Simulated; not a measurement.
Two isomers of C2H7FSSi: A = `FC[SiH2]CS`, B = `C[SiH2]C(F)S`.

Calculated with an electronic-structure code (gas phase, PBE0-D4/def2-TZVP geometries, no zero-point term in ΔE). CBS: MP2 limit from def2 TZ/QZ plus the TZ coupled-cluster correction, frozen cores. Functionals use def2-TZVPP. B3LYP here is the variant with VWN-RPA as its local correlation; programs differ in this. One conformer a species, not always the lowest.

Which is lower in electronic energy at CCSD(T)/CBS, and by how much? (Best estimate.)

The program gave: B, by 5.2 kcal/mol.

Give E(B) − E(A) in kcal/mol with PBE-D4, CCSD(T)/def2-TZVPP, HF/def2-TZVPP, B3LYP-D4, B3LYP, CCSD/def2-TZVPP, ωB97M-V. (Best estimate.)

Computed: PBE-D4 -6.3, CCSD(T)/def2-TZVPP -5.1, HF/def2-TZVPP -3.2, B3LYP-D4 -5.4, B3LYP -5.2, CCSD/def2-TZVPP -4.6, ωB97M-V -5.5. None reverses the order clearly.

Largest T1 diagnostic: 0.012.

In def2-TZVPP, CCSD(T) changes the Hartree–Fock value by −1.9 kcal/mol (the triples alone add −0.5 kcal/mol) and MP2 changes it by −2.2 kcal/mol. From PBE to PBE0 (25 % exact exchange), in def2-TZVPP and without D4, E(B) − E(A) moves by +0.8 kcal/mol.

Wall-clock times of runs on species here (12 atoms): PBE-D4/def2-TZVPP single point (2 runs), 1.7 to 2.4 s each; PBE0-D4/def2-TZVP vibrational analysis, 3.7 min. They ran on 4 threads of Arm Neoverse V2 or Intel Xeon Platinum 8559C (where recorded). Some hosts were shared with other jobs. The program was a development build.
